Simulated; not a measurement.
Consider the substitution at a C–C bond: `CCCCC(C)CC` + `BN[SiH2]C` → `BN(C)[SiH2]C` + `CCCCCCC`.

Isolated molecules relaxed with PBE0-D4/def2-TZVP; ΔE leaves out vibrations. CBS: MP2 limit from def2 TZ/QZ plus the TZ coupled-cluster correction, frozen cores. This one scheme is used for every species. Functionals use def2-TZVPP. One conformer a species, not always the lowest.

Q: Is it downhill or uphill in electronic energy at CCSD(T)/CBS, and by how much? (Estimate.)

A: The calculation gave: Uphill: ΔE = +36.3 kJ/mol.

Q: What do these levels give: PBE-D4, PBE0-D4, r2SCANh-D4, r2SCAN0-D4, B2PLYP, PBE0, r2SCANh, RPA@PBE/def2-TZVPP, CCSD(T)/def2-SVP, SCS-MP2/def2-TZVPP, CCSD(T)/def2-TZVPP, MP2/def2-QZVPP? (Best estimate.)

A: the program gave: PBE-D4 30.1, PBE0-D4 32.6, r2SCANh-D4 34.8, r2SCAN0-D4 35.5, B2PLYP 30.9, PBE0 30.0, r2SCANh 33.5, RPA@PBE/def2-TZVPP 33.0, CCSD(T)/def2-SVP 32.6, SCS-MP2/def2-TZVPP 35.1, CCSD(T)/def2-TZVPP 35.8, MP2/def2-QZVPP 39.1 kJ/mol.

Largest T1 diagnostic among the species: 0.012.

Leaving LDA and LC-ωPBE aside and taking each functional with its dispersion term where it has one, the values, not all of them listed here, spread over 8.6 kJ/mol, from BLYP-D4 to B97M-V. LDA lies +6.2 kJ/mol from PBE without D4. At CCSD(T), def2-SVP lies −3.8 kJ/mol from the extrapolated value and def2-TZVPP −0.5 kJ/mol.

Wall-clock times of runs on species here (12 to 26 atoms): PBE0-D4/def2-TZVPP single point (4 runs), 1.7 to 5 s each on 2 to 6 threads, plus one NVIDIA H100 GPU for 2 of the runs; PBE0-D4/def2-TZVP vibrational analysis (2 runs), 3.4 to 3.8 min each on 2 to 4 threads. The processor was Arm Neoverse V2 (where recorded). Some hosts and some GPUs were shared with other jobs. The program was a development build.
